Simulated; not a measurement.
Reactions of C3H8Zn (`C[CH2][Zn][CH3]`).

Gas-phase electronic energies from the program, PBE0-D4/def2-TZVP geometries. CCSD(T)/CBS is the MP2 limit (def2-TZVPP, def2-QZVPP) plus CCSD(T) − MP2 in def2-TZVPP, frozen cores. This one scheme is used for every species. Functionals use def2-TZVPP. def2 core potentials past Kr. For Se, Te, Zr outer-core shells are correlated without core-valence functions, which leaves a few kJ/mol of doubt a bond. Scalar relativity is left out up to krypton. Each species was taken in one conformer, which may not be the lowest.

| reaction | PBE-D4 (kJ/mol) |
| --- | --- |
| `C[CH2][Zn][CH3]` + `FC(F)(F)[SeH]` → `[CH3][Zn][Se]C(F)(F)F` + `CC` | -148 |
| `C[CH2][Zn][CH3]` + `N=CO` → `[CH3][Zn][O]C=N` + `CC` | -75 |
| `C[CH2][Zn][CH3]` + `O[SiH2]S[SiH2]Cl` → `CO[SiH2]S[SiH2]Cl` + `C[CH2][ZnH]` | 86 |
| `C[CH2][Zn][CH3]` + `COB(O)Cl` → `COB(Cl)OC` + `C[CH2][ZnH]` | 80 |
| `C[CH2][Zn][CH3]` + `CC[O][Zr]([OH])([OH])[O]CC` → `CC[O][Zr]([OH])([O]CC)[O]CC` + `[CH3][ZnH]` | 38 |
| `C[CH2][Zn][CH3]` + H–F → `[CH3][Zn][CH2]F` + CH₄ | 39 |
| `C[CH2][Zn][CH3]` + H₂ → `[CH3][ZnH]` + `CC` | -48 |
| `C[CH2][Zn][CH3]` + H₂Te → `[CH3][Zn][TeH]` + `CC` | -154 |
| `C[CH2][Zn][CH3]` + `CCC(C)(C)C` → `CCCCC(C)(C)C` + `[CH3][ZnH]` | 12 |
| `C[CH2][Zn][CH3]` + CH₃OH → `C[O][Zn][CH3]` + `CC` | -69 |

Question: Give the CCSD(T)/CBS values in the same order. (Best estimate.)

Answer: The calculation gave: -159, -84, 92, 84, 44, 53, -48, -164, 10, -74 kJ/mol.

Largest T1 diagnostic: 0.016, for `[CH3][Zn][O]C=N`.

Wall-clock times of runs on species here (2 to 27 atoms): PBE-D4/def2-TZVPP single point (24 runs), 0.1 to 18 s each on 2 to 11 threads, plus one NVIDIA H100 GPU for 5 of the runs; PBE0-D4/def2-TZVP vibrational analysis (16 runs), 0.15 s to 3.7 min each on 2 to 4 threads, plus one NVIDIA H100 GPU for 3 of the runs. They ran on various AMD EPYC, Arm Neoverse and Intel Xeon processors (where recorded). Some hosts and some GPUs were shared, and the program was a development build.
